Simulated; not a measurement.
Abstraction of H: C2H2Cl2Si + SiH(OH)2(SiH2) → SiH(CC)Cl2 + SiH(OH)2(SiH3)

Species: C2H2Cl2Si `C#C[SiH](Cl)Cl`, singlet; SiH(OH)2(SiH2), doublet; SiH(CC)Cl2, doublet; SiH(OH)2(SiH3), singlet. A radical takes H: the energy is the difference in strength between the C–H bond broken and the Si–H bond made.

Shapes, held fixed at every level: PBE0-D4/def2-TZVP. Flexible molecules stand in one conformer, not always the lowest. Programs: an electronic-structure code. The zero-point and thermal change to 298 K, harmonic and unscaled (PBE0-D4/def2-TZVP), is -5.7 kJ/mol.

```json
{"level": "SPW92/def2-TZVPP", "kind": "LDA", "ΔH(298 K) (kJ/mol)": "+210.2", "core time (sum over the molecules)": "27 s"}
{"level": "PBE-D4/def2-TZVPP", "kind": "GGA", "ΔH(298 K) (kJ/mol)": "+197.2", "core time (sum over the molecules)": "51 s"}
{"level": "B3LYP-D4/def2-TZVPP", "kind": "global hybrid", "ΔH(298 K) (kJ/mol)": "+193.3", "core time (sum over the molecules)": "92 s"}
{"level": "PBE0-D4/def2-TZVPP", "kind": "global hybrid", "ΔH(298 K) (kJ/mol)": "+195.9", "core time (sum over the molecules)": "67 s"}
{"level": "r2SCAN0-D4/def2-TZVPP", "kind": "global hybrid", "ΔH(298 K) (kJ/mol)": "+186.6", "core time (sum over the molecules)": "2 min"}
{"level": "wB97M-V/def2-TZVPP", "kind": "range-separated hybrid", "ΔH(298 K) (kJ/mol)": "+195.0", "core time (sum over the molecules)": "4.4 min"}
{"level": "B2PLYP/def2-TZVPP", "kind": "double hybrid", "ΔH(298 K) (kJ/mol)": "+194.0", "core time (sum over the molecules)": "1.8 min"}
```

B2PLYP/def2-TZVPP gives ΔH(298 K) = +194.0 kJ/mol; the levels span +186.6 to +210.2. The median of the levels is +195.0. No measured value is set beside it here. Spin contamination: SiH(CC)Cl2 (⟨S²⟩ up to 1.18). Open shells run unrestricted. Core time is wall time times threads, on shared x86 and Arm servers, and rough.

Cost: 32 timed runs behind this (inputs of 6 to 10 atoms) took 1.4 s to 4.8 min of wall time each (median 7.5 s), on 2 to 4 threads of AMD EPYC 7R13 or Arm Neoverse V2 (where recorded), plus one NVIDIA H100 GPU for one of the runs. Among them: PBE-D4/def2-TZVPP single point (4 runs), 2.7 to 6 s each on 2 to 4 threads; PBE0-D4/def2-TZVP vibrational analysis (4 runs), 72 s to 4.8 min each on 2 to 4 threads, plus one NVIDIA H100 GPU for one of the runs. Each time covers all that its run computed. Some hosts and some GPUs were shared with other jobs. The program was a development build.
